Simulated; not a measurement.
Reaction (redistribution): `C[AsH]C` + `[OH][Al]([F])[CH2][SiH3]` → `C[AsH]C[SiH3]` + `[CH3][Al]([OH])[F]`

Calculated with an electronic-structure code (gas phase, PBE0-D4/def2-TZVP geometries, no zero-point term in ΔE). CCSD(T)/CBS adds triple-zeta CCSD(T) − MP2 to the extrapolated MP2 energy (def2 sets, frozen cores). DFT in def2-TZVPP. For As outer-core shells are correlated without core-valence functions, which leaves a few kJ/mol of doubt a bond. Scalar relativity is left out up to krypton. One conformer a species, not always the lowest.

`C[AsH]C`:

```xyz
10

C     0.306   -1.396   -0.435
As    1.083    0.221    0.378
C    -0.598    1.213    0.633
H    -0.197   -1.968    0.346
H     1.106   -2.010   -0.849
H    -0.409   -1.151   -1.220
H     1.442    0.887   -0.948
H    -1.143    0.764    1.464
H    -0.369    2.248    0.891
H    -1.222    1.192   -0.261
```

`[OH][Al]([F])[CH2][SiH3]`:

Cartesian coordinates in Å:
```
O -0.672 0.596 2.475
Al -1.062 -0.147 1.012
F -2.069 -1.455 1.015
C -0.338 0.526 -0.641
Si 1.254 -0.278 -1.197
H -0.986 0.304 3.328
H -0.158 1.601 -0.524
H -1.083 0.391 -1.433
H 2.310 -0.103 -0.162
H 1.050 -1.738 -1.399
H 1.754 0.302 -2.473
```

`C[AsH]C[SiH3]`:

Cartesian coordinates in Å:
```
C 1.107 -1.518 1.485
As -0.333 -1.273 0.164
C 0.272 0.448 -0.596
Si -1.118 1.416 -1.388
H 1.279 -0.614 2.068
H 0.841 -2.338 2.154
H 2.020 -1.788 0.954
H -1.322 -0.651 1.147
H 0.748 1.052 0.181
H 1.028 0.214 -1.351
H -0.596 2.625 -2.082
H -1.835 0.575 -2.384
H -2.091 1.850 -0.350
```

`[CH3][Al]([OH])[F]`:

Z-matrix (Å, degrees):
```
C
Al 1 1.930
H 1 1.094 2 110.7
H 1 1.093 2 110.7 3 -118.2
H 1 1.091 2 111.9 3 120.8
O 2 1.689 1 120.6 3 61.4
F 2 1.654 1 121.2 3 -118.5
H 6 0.956 2 123.8 1 -179.9
```

```csv
level,ΔE (kJ/mol)
PBE0-D4,8.0
MP2/def2-TZVPP,7.0
```

(1) What does CCSD(T)/CBS give? (Estimate.)

Largest T1 diagnostic among the species: 0.012.

## Answers

(1) Computed: +6.8 kJ/mol. The listed levels differ from it by 1.2, 0.2 kJ/mol.

In def2-TZVPP, CCSD(T) changes the Hartree–Fock value by −4.1 kJ/mol (the triples alone add −0.7 kJ/mol) and MP2 changes it by −5.1 kJ/mol.

CCSD(T)/CBS has its own doubt, a few kJ/mol and more with outer-core shells, so smaller differences from it don't rank the levels.

Wall times of runs on species here (8 to 13 atoms): PBE0-D4/def2-TZVPP single point (4 runs), 1.8 to 6 s each; PBE0-D4/def2-TZVP relaxation (4 runs), 15 to 64 s each; CCSD(T)/def2-TZVPP single point (4 runs), 35 s to 4.1 min each; PBE0-D4/def2-TZVP vibrational analysis (3 runs), 60 s to 3.7 min each. They ran on 2 to 4 threads of Arm Neoverse V2 or virtual AMD Turin (where recorded). Some hosts were shared, so the times are rough. The program was a development build.
